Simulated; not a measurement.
CuCIO⁺, that is Cu(CO)I with one electron fewer. Charge 1, multiplicity 2. Geometry PBE0-D4/def2-SVP, that of the neutral singlet; atoms count from 1.

Cartesian coordinates in Å:
```
Cu 0.2390 -0.4437 0.3245
C -0.4814 0.9097 -0.6736
O -0.9270 1.7455 -1.2884
I 1.1694 -2.2114 1.6376
```

In the def2 sets I takes a core potential; there is no spin–orbit coupling.

Problem. Estimate the Mulliken populations from the PBE0/def2-TZVP orbitals of the program.

Solution. 
| atom | charge (e) | spin (α − β) | d electrons |
| --- | --- | --- | --- |
| Cu1 | 0.23 | 0.03 | 9.78 |
| C2 | 0.16 | 0.00 | – |
| O3 | 0.11 | 0.00 | – |
| I4 | 0.50 | 0.97 | – |
Mulliken values depend strongly on the basis.

Problem. Where does the spin sit?

Solution. Summed by element: Cu 0.03, C 0.00, O 0.00, I 0.97, of 1 unpaired in all. Largest on single atoms: I4 0.97, Cu1 0.03, C2 0.00.

Problem. And the Mayer bond orders between heavy atoms (over 0.3)?

Solution. Cu1–C2 0.73 (1.83 Å); Cu1–I4 1.00 (2.39 Å); C2–O3 2.50 (1.13 Å).
